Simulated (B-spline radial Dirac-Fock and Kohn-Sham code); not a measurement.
# Ac⁺: eigenvalues, ΔSCF and the reference

System: the Ac⁺ ion in the configuration 1s2 2s2 2p6 3s2 3p6 3d10 4s2 4p6 4d10 4f14 5s2 5p6 5d10 6s2 6p6 7s2.

The density-functional columns are spherical, spin-unpolarised Dirac-Kohn-Sham results without Breit or QED terms: −ε is minus the orbital energy of the initial state and ΔSCF the difference of two total energies. The reference in the last column comes from Dirac-Fock ΔSCF + Breit + QED. All numbers are from a radial atomic solver, in eV; a selection of levels is shown. For the 1s level of heavy atoms much of the gap between ΔSCF and the reference is the Breit and QED part, -655.2 eV here; for other levels the error of the functional can be larger.

```tsv
level	LDA −ε	LDA ΔSCF	PBE −ε	PBE ΔSCF	Dirac-Fock
K	106684.5	107414.6	106764.0	107497.0	106767.0
L1	19683.4	19823.3	19696.1	19835.7	19867.6
L2	18981.0	19163.7	18987.3	19169.9	19097.4
L3	15734.9	15879.7	15737.8	15882.4	15885.6
M1	4912.5	4955.6	4916.0	4958.9	5024.7
M2	4589.1	4635.7	4590.6	4637.1	4678.1
M3	3848.0	3888.6	3848.6	3889.0	3937.9
M4	3321.4	3370.3	3321.3	3370.1	3387.0
M5	3168.4	3215.1	3168.2	3214.9	3236.5
N1	1224.7	1244.6	1226.5	1246.3	1291.4
N2	1079.9	1099.8	1080.7	1100.7	1136.5
N3	889.8	908.1	890.7	909.0	945.3
N4	655.0	673.4	655.2	673.6	696.1
N5	619.8	637.7	620.0	637.9	660.7
N6	311.8	330.2	311.5	329.8	331.9
N7	302.9	321.1	302.6	320.7	323.3
O1	268.5	279.1	268.4	278.9	294.0
O2	213.7	223.9	213.4	223.6	233.5
O3	170.8	180.2	170.8	180.2	191.0
O4	90.63	99.15	90.50	98.99	99.57
O5	84.42	92.74	84.33	92.62	93.36
P1	47.62	53.34	47.35	53.04	55.86
P2	32.29	37.55	32.04	37.27	36.69
P3	25.38	30.18	25.22	29.99	29.48
Q1	9.45	12.16	9.25	11.91	10.54
```

Problem. Order the estimates of the K (1s) level by their distance from the Dirac-Fock value, nearest first.
A. LDA ΔSCF
B. PBE ΔSCF
C. LDA −ε
D. PBE −ε

Solution. D (2.9 eV), C (82.5 eV), A (647.6 eV), B (730.0 eV).

An eigenvalue near the reference for a deep level is a cancellation of errors: it lacks relaxation, carries self-interaction and omits Breit and QED terms.

For the outermost level NIST gives 11.75 ± 0.03 eV (semi-empirical); the differences from it are LDA −ε -2.30, LDA ΔSCF +0.41, PBE −ε -2.50, PBE ΔSCF +0.16, Dirac-Fock -1.21 eV.

Values without a named source are computed, but for edge energies of neutral atoms, which are taken from tables.
